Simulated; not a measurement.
Reactions of BGeH₅O (`[BH2][GeH2][OH]`).

Calculated with an electronic-structure code (gas phase, PBE0-D4/def2-TZVP geometries, no zero-point term in ΔE). CCSD(T)/CBS adds triple-zeta CCSD(T) − MP2 to the extrapolated MP2 energy (def2 sets, frozen cores). This one scheme is used for every species. No spin–orbit coupling; open shells (•) take unrestricted orbitals. For Ge outer-core shells are correlated without core-valence functions, which leaves a few kJ/mol of doubt a bond. Scalar relativity is left out up to krypton. Each species was taken in one conformer, which may not be the lowest.

```
                                                                         reaction  MP2/CBS(def2) (kJ/mol)
                                     `[BH2][GeH2][OH]` → `[BH2]`• + `[OH][GeH2]`•                     363
                                                 `[BH2][GeH2][OH]` → `B[O][GeH3]`                    -159
                      `[BH2][GeH2][OH]` + `N=C(O)Cl` → `BOC(=N)Cl` + `[OH][GeH3]`                    -113
                               `[BH2][GeH2][OH]` + CH₃OH → `C[O][GeH2][OH]` + BH₃                     -52
`[BH2][GeH2][OH]` + `[OH][GeH2][SiH](O)F` → `[OH][GeH2][GeH2][OH]` + `B[SiH](O)F`                      -1
                                `[BH2][GeH2][OH]` + HCl → `[BH2][GeH2][Cl]` + H₂O                     -58
                              `[BH2][GeH2][OH]` + CH₃OH → `[BH2][GeH2][O]C` + H₂O                      -8
```

(1) Give the CCSD(T)/CBS values in the same order. (Best estimate.)

Largest T1 diagnostic: 0.015, for `[OH][GeH2]`•.

Results:

(1) The program gave: 363, -156, -111, -45, 0, -55, -7 kJ/mol.

Wall times of runs on species here (2 to 11 atoms): PBE0-D4/def2-TZVP relaxation (17 runs), 0.65 to 73 s each; PBE0-D4/def2-TZVP vibrational analysis (16 runs), 0.8 s to 3.9 min each. They ran on 2 to 4 threads of various AMD EPYC, Arm Neoverse and Intel Xeon processors (where recorded). Some hosts were shared with other jobs. The program was a development build.
